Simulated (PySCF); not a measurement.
A PySCF script (with the pyscf-properties extension) for the NMR shieldings of SMILES C=C[C@@H](OC)O[SiH2][SeH], C4H10O2SeSi, on a GFN2-xTB geometry:

```python
import basis_set_exchange as bse
import numpy as np
from pyscf import gto, dft
from pyscf.prop import nmr

atoms = """
C    -1.112384    2.640869    0.307067
C    -0.129278    1.766549    0.235809
C    -0.324149    0.277632    0.172239
O    -1.662373   -0.037340    0.083569
C    -1.939051   -1.418067    0.200111
O     0.369768   -0.251866   -0.928425
Si    1.896938   -0.730607   -1.047446
Se    2.541341   -1.450297    1.031587
H    -0.922786    3.699386    0.352319
H    -2.137661    2.316522    0.323806
H     0.910179    2.062181    0.209549
H     0.112406   -0.180922    1.093018
H    -1.532861   -1.815635    1.138291
H    -1.518497   -1.978649   -0.639526
H    -3.022826   -1.509687    0.197199
H     1.834615   -1.846403   -1.974059
H     2.786168    0.367164   -1.414414
H     3.841690   -1.904514    0.647648
"""
names = dict.fromkeys(["C", "O", "Si", "Se", "H"], "pcSseg-1")
basis = {el: gto.basis.parse(bse.get_basis(n, elements=[el], fmt="nwchem")) for el, n in names.items()}
mol = gto.M(atom=atoms, basis=basis, charge=0, verbose=0)
mf = dft.RKS(mol, xc="PBE0")
mf.grids.level = 2
mf.grids.alignment = dft.numint.BLKSIZE   # the property module wants whole blocks of grid points
mf.conv_tol = 1e-9
mf.kernel()

calc = nmr.RKS(mf)   # GIAO
C = mf.mo_coeff
Co = C[:, mf.mo_occ > 0]
resp = mf.gen_response(singlet=True, hermi=2)
def vind(x):   # induced exchange potential for any number of trial vectors
    d = np.einsum("pi,xij,qj->xpq", C, 2 * x.reshape(-1, C.shape[1], Co.shape[1]), Co, optimize=True)
    return np.einsum("xpq,pi,qj->xij", resp(d - d.transpose(0, 2, 1)), C, Co, optimize=True).ravel()
mo1, _ = nmr.rhf.solve_mo1(calc, with_cphf=vind)
sigma = calc.kernel(mo1)
for i, s in enumerate(sigma):   # ppm
    w = np.linalg.eigvalsh((s + s.T) / 2)
    print("%2d %-2s iso %8.1f  s11 %8.1f  s22 %8.1f  s33 %8.1f" % (i, mol.atom_pure_symbol(i), w.mean(), *w))
```

Question: Give the expected output.

Answer: 
```
 0 C  iso     63.2  s11    -52.9  s22     65.4  s33    177.2
 1 C  iso     44.5  s11    -74.9  s22     64.1  s33    144.2
 2 C  iso     85.5  s11     64.6  s22     83.4  s33    108.6
 3 O  iso    272.9  s11    217.9  s22    285.4  s33    315.6
 4 C  iso    128.8  s11     94.5  s22    109.8  s33    182.1
 5 O  iso    265.2  s11    220.7  s22    252.9  s33    322.1
 6 Si iso    366.2  s11    338.2  s22    348.9  s33    411.5
 7 Se iso   2254.2  s11   2003.1  s22   2102.4  s33   2657.0
 8 H  iso     26.1  s11     23.3  s22     25.2  s33     29.8
 9 H  iso     25.7  s11     22.4  s22     23.5  s33     31.2
10 H  iso     25.6  s11     22.7  s22     23.9  s33     30.4
11 H  iso     26.6  s11     21.1  s22     26.6  s33     32.1
12 H  iso     28.5  s11     24.9  s22     26.7  s33     33.8
13 H  iso     27.7  s11     23.5  s22     26.6  s33     32.9
14 H  iso     27.8  s11     23.4  s22     25.8  s33     34.2
15 H  iso     25.9  s11     21.5  s22     24.2  s33     31.9
16 H  iso     25.6  s11     21.2  s22     23.9  s33     31.6
17 H  iso     32.0  s11     22.5  s22     24.7  s33     48.8
```

These numbers come from an equivalent density-fitted implementation of the same equations, which agrees with the script to about 0.01 ppm for H and up to a few tenths of a ppm for heavy atoms, so last digits may differ.

Relativistic effects, spin–orbit coupling among them, are left out; they matter for Se and for the light atoms bonded to it.

Size and cost of the density-fitted run: 217 basis functions, 100 s wall time on 1 thread of an Arm Neoverse N1, shared host; peak memory 0.94 GiB.
